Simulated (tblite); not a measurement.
Compound: C3H7O2Si (doublet state).
Atom-mapped SMILES: `[CH2:1]=[C:2][Si@@H:3]([OH:4])[O:5][CH3:6]` (hydrogens: H7, H8 on C1; H9 on Si3; H10 on O4; H11, H12, H13 on C6)

Structure used (GFN2-xTB), in Å, numbered top down from 1:
```xyz
13
C3H7O2Si angstrom
C      2.1523   -1.3461   -0.5331
C      1.3143   -0.3716   -0.6621
Si     0.2629    1.0062   -0.0224
O      0.5617    2.3983   -0.7950
O     -1.3019    0.6640   -0.3335
C     -2.0210   -0.4497    0.0856
H      2.4724   -1.9507   -1.3752
H      2.6124   -1.6379    0.4100
H      0.4781    1.3419    1.3852
H      0.1254    2.5841   -1.6220
H     -1.5229   -1.3743   -0.2191
H     -2.1274   -0.4569    1.1737
H     -3.0107   -0.4068   -0.3710
```

Computed values, GFN2-xTB/tblite, gas phase, harmonic and unscaled. The method is semi-empirical: single wavenumbers can be off by several per cent or more. Modes of hydrogen on silicon can be 10 to 20 % off. One conformer, not necessarily the lowest. Open shells enter through the occupations alone, without spin polarisation, and single modes of such species can be off by tens of per cent.

Harmonic wavenumbers (cm⁻¹): 60.4, 92.6, 115.2, 144.1, 152.9, 184.8, 219.9, 278.6, 317.2, 372.1, 633.5, 679.0, 688.1, 758.9, 838.4, 876.4, 889.8, 924.4, 1142.5, 1148.0, 1163.1, 1355.3, 1422.6, 1485.9, 1493.9, 1797.3, 2218.1, 2901.5, 2937.7, 2952.7, 2982.6, 2987.5, 3677.9.

A = 3322, B = 2356, C = 1489 MHz; mass 103.022 u (most abundant isotopes); point group C1, symmetry number 1; spin multiplicity 2.

Q: Zero-point energy?

A: Half the sum of the wavenumbers: 19946 cm⁻¹ = 57.03 kcal/mol.

Q: Give the ideal-gas entropy at 298.15 K and 1 bar in the rigid-rotor, harmonic-oscillator model (classical rotation).

A: Translation 39.83, rotation 27.71, vibration 26.90, spin (R ln 2) 1.38: S = 95.8 cal/(mol K).

Q: And Cp and H(298.15 K) − H(0)?

A: Cp = 32.81 cal/(mol K), of which vibrations give 24.86 (their classical limit is 33 R = 65.6); H(298.15 K) − H(0) = 6.54 kcal/mol without the zero-point energy, 4.17 from vibrations.

Q: How do the functions run with temperature in this model?

A: 
```csv
T (K),S (cal/(mol K)),Cp (cal/(mol K)),H − H(0) (kcal/mol),G − H(0) (kcal/mol),ln q(vib)
50,57.1,13.0,0.48,-2.37,0.34
100,68.2,19.3,1.30,-5.52,1.46
373.15,103.7,37.1,9.17,-29.51,8.22
500,115.4,43.2,14.27,-43.42,10.95
750,134.6,51.6,26.20,-74.77,15.79
1000,150.3,57.3,39.87,-110.44,20.05
```

q(vib) and H(0) count from the zero-point level.

Q: What must be added to the electronic energy to get the Gibbs energy at 298.15 K and 1 bar?

A: ZPE + [H(298.15 K) − H(0)] − T·S = 57.03 + 6.54 − 28.57 = 35.00 kcal/mol.

Q: Which modes carry the vibrational entropy at 298.15 K?

A: 60.4 cm⁻¹: 4.44; 92.6 cm⁻¹: 3.60; 115.2 cm⁻¹: 3.18; 144.1 cm⁻¹: 2.75; 152.9 cm⁻¹: 2.64; 184.8 cm⁻¹: 2.28 cal/(mol K); the other 27 give 8.01 together.

Hindered rotation and anharmonicity are outside this model. Other conformers, if any are populated, would add a mixing term that is left out. The structure is chiral; the term R ln 2 for an equal mix with its mirror image is left out.

The GFN2-xTB harmonic vibrations run behind this (13 atoms in its input) took 0.58 s of wall time on one thread of AMD EPYC. The host was shared with other jobs, which can slow a run.
